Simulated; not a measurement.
Two isomers of C3H6GeO: A = `C#C[O][GeH2][CH3]`, B = `C#C[CH](O)[GeH3]`.

Calculated with an electronic-structure code (gas phase, PBE0-D4/def2-TZVP geometries, no zero-point term in ΔE). CCSD(T)/CBS adds triple-zeta CCSD(T) − MP2 to the extrapolated MP2 energy (def2 sets, frozen cores). DFT in def2-TZVPP. B3LYP here is the variant with VWN-RPA as its local correlation; programs differ in this. For Ge outer-core shells are correlated without core-valence functions, which leaves a few kJ/mol of doubt a bond. Scalar relativity is left out up to krypton. One conformer a species, not always the lowest.

**Question.** Which is lower in electronic energy at CCSD(T)/CBS, and by how much? (Best estimate.)

**Answer.** The program gave: A, by 19.3 kcal/mol.

**Question.** Give E(B) − E(A) in kcal/mol with PBE-D4, B2PLYP, B3LYP-D4, ωB97M-V, CCSD(T)/def2-TZVPP, B3LYP, HF/def2-TZVPP. (Best estimate.)

**Answer.** The program gave: PBE-D4 19.4, B2PLYP 21.4, B3LYP-D4 20.9, ωB97M-V 20.5, CCSD(T)/def2-TZVPP 20.0, B3LYP 21.2, HF/def2-TZVPP 23.5. None reverses the order clearly.

Largest T1 diagnostic: 0.012.

From PBE to PBE0 (25 % exact exchange), in def2-TZVPP and without D4, E(B) − E(A) moves by +0.7 kcal/mol. In def2-TZVPP, CCSD(T) changes the Hartree–Fock value by −3.5 kcal/mol (the triples alone add −0.3 kcal/mol) and MP2 changes it by −2.5 kcal/mol.

Wall-clock times of runs on species here (11 atoms): PBE-D4/def2-TZVPP single point (2 runs), 2.2 to 2.7 s each; B3LYP-D4/def2-TZVPP single point (2 runs), 4.4 to 5.5 s each; wB97M-V/def2-TZVPP single point (2 runs), 11 to 13 s each; CCSD(T)/def2-TZVPP single point (2 runs), 4 to 4.1 min each. They ran on 4 threads of Arm Neoverse V1 or Arm Neoverse V2. The hosts were shared with other jobs. The program was a development build.
